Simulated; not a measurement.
Reactions of ClF2GeH3Si (`F[SiH2][GeH]([F])[Cl]`).

Program: an electronic-structure code. Geometries: PBE0-D4/def2-TZVP. ΔE: electronic, gas phase. CBS: MP2 limit from def2 TZ/QZ plus the TZ coupled-cluster correction, frozen cores. This one scheme is used for every species. DFT in def2-TZVPP. For Ge, Se outer-core shells are correlated without core-valence functions, which leaves a few kJ/mol of doubt a bond. Scalar relativity is left out up to krypton. Each species was taken in one conformer, which may not be the lowest.

```json
{"reaction": "`F[SiH2][GeH]([F])[Cl]` + `B[SeH]` → `B[Se][SiH2]F` + `[F][GeH2][Cl]`", "CCSD(T)/CBS(def2) (kJ/mol)": "-59"}
{"reaction": "`F[SiH2][GeH]([F])[Cl]` + `N[SiH](O)F` → `O[SiH](F)N[SiH2]F` + `[F][GeH2][Cl]`", "CCSD(T)/CBS(def2) (kJ/mol)": "?"}
{"reaction": "`F[SiH2][GeH]([F])[Cl]` + `CN[SiH3]` → `CN([SiH3])[SiH2]F` + `[F][GeH2][Cl]`", "CCSD(T)/CBS(def2) (kJ/mol)": "-81"}
{"reaction": "`F[SiH2][GeH]([F])[Cl]` + `CO[SiH](O)F` → `CO[SiH](F)O[SiH2]F` + `[F][GeH2][Cl]`", "CCSD(T)/CBS(def2) (kJ/mol)": "-128"}
{"reaction": "`F[SiH2][GeH]([F])[Cl]` + `CN[SiH](O)O` → `CN([SiH2]F)[SiH](O)O` + `[F][GeH2][Cl]`", "CCSD(T)/CBS(def2) (kJ/mol)": "-74"}
{"reaction": "`F[SiH2][GeH]([F])[Cl]` + `BC(=C)O` → `BC(=C)O[SiH2]F` + `[F][GeH2][Cl]`", "CCSD(T)/CBS(def2) (kJ/mol)": "?"}
{"reaction": "`F[SiH2][GeH]([F])[Cl]` + silanol → `[F][GeH]([Cl])[O][SiH3]` + `F[SiH3]`", "CCSD(T)/CBS(def2) (kJ/mol)": "-59"}
```

Question: Fill in the missing values. (An estimate is asked.)

Answer: The calculation gave: `F[SiH2][GeH]([F])[Cl]` + `N[SiH](O)F` → `O[SiH](F)N[SiH2]F` + `[F][GeH2][Cl]`: -75.0 kJ/mol; `F[SiH2][GeH]([F])[Cl]` + `BC(=C)O` → `BC(=C)O[SiH2]F` + `[F][GeH2][Cl]`: -98.1 kJ/mol.

Largest T1 diagnostic: 0.013, for `B[SeH]`.

Wall times of runs on species here (5 to 15 atoms): PBE0-D4/def2-TZVPP single point (17 runs), 0.55 to 15 s each on 2 to 4 threads, plus one NVIDIA H100 GPU for 3 of the runs; PBE0-D4/def2-TZVP vibrational analysis (9 runs), 7.5 s to 6.5 min each on 2 to 4 threads. They ran on various AMD EPYC, Arm Neoverse and Intel Xeon processors (where recorded). Some hosts and some GPUs were shared, so the times are rough. The program was a development build.
